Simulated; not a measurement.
Results of a calculation; reference values are marked as such.
Species: Po+. Configuration: [Xe] 4f14 5d9 6s2 6p3 6d1 (not the ground configuration).

Code: a radial shooting solver on a logarithmic mesh with Libxc functionals. Model: scalar-relativistic Kohn-Sham, PBEsol, spin-polarised, spherical densities, finite nucleus; open shells are filled with parallel spins first (spin-orbit coupling, left out, can overturn this in heavy ions); Fermi nuclear charge, rms radius 5.5628 fm.

Energy parts (hartree):
| part | energy |
|---|---|
| total | -22177.8671 |
| kinetic | 25223.7399 |
| electron-nucleus | -55439.2937 |
| Hartree | 8433.9379 |
| exchange-correlation | -396.2512 |

Orbitals (lengths in bohr, moments of r in powers of bohr; r(max) is where P^2 peaks; r(90%) holds 90 % of the orbital's charge):
orbital  occ.  eigenvalue (hartree)      <r>       <r^4>    r(max)  r(90%)
1s up       1             -3424.946  0.01554   3.139e-07  0.009484  0.0285
1s down     1             -3424.943  0.01554   3.139e-07  0.009484  0.0285
2s up       1             -618.7811  0.06541  0.00004483   0.05527   0.102
2s down     1             -618.7752  0.06541  0.00004483   0.05527   0.102
2p up       3             -528.2312  0.05968  0.00003778   0.04623  0.0975
2p down     3             -528.2253  0.05968  0.00003778   0.04623  0.0975
3s up       1             -150.6883   0.1688    0.001601    0.1559   0.248
3s down     1             -150.6846   0.1688    0.001601    0.1559   0.248
3p up       3             -124.8957   0.1711    0.001806    0.1565   0.256
3p down     3             -124.8916   0.1711    0.001806    0.1565   0.256
3d up       5             -99.31677   0.1551    0.001386    0.1275   0.240
3d down     5             -99.31153   0.1551    0.001386    0.1275   0.240
4s up       1             -35.54481   0.3702     0.03438    0.3496   0.530
4s down     1             -35.53767   0.3702     0.03437    0.3497   0.530
4p up       3             -27.09007   0.3955     0.04639    0.3697   0.572
4p down     3             -27.08296   0.3955     0.04637    0.3697   0.572
4d up       5             -17.53236   0.4144     0.06133    0.3749   0.616
4d down     5             -17.52417   0.4143     0.06125    0.3749   0.616
4f up       7              -7.03727   0.4289     0.09115    0.3344   0.677
4f down     7              -7.02762   0.4286     0.09074    0.3344   0.676
5s up       1              -6.97392   0.8074      0.7580    0.7524    1.15
5s down     1              -6.94148   0.8068      0.7552    0.7520    1.15
5p up       3              -4.55086   0.9161       1.305    0.8377    1.31
5p down     3              -4.51452   0.9149       1.294    0.8373    1.31
5d up       5              -1.83661    1.152       3.730    0.9902    1.71
5d down     4              -1.79083    1.144       3.587    0.9888    1.69
6s up       1              -1.12393    1.942       26.09     1.739    2.78
6s down     1              -1.03483    1.923       25.40     1.719    2.76
6p up       3              -0.63686    2.435       67.34     2.132    3.53
6p down     0              -0.53735    2.449       71.06     2.113    3.59
6d up       1              -0.19873    4.072       608.2     3.338    6.15

The highest occupied level is 6d up at -5.408 eV. The configuration is held as typed, so some empty levels lie below it. The density falls to 0.001 e/bohr^3 at r = 4.70 bohr.

The run behind this took 0.33 s of wall time on one thread (processor not recorded).
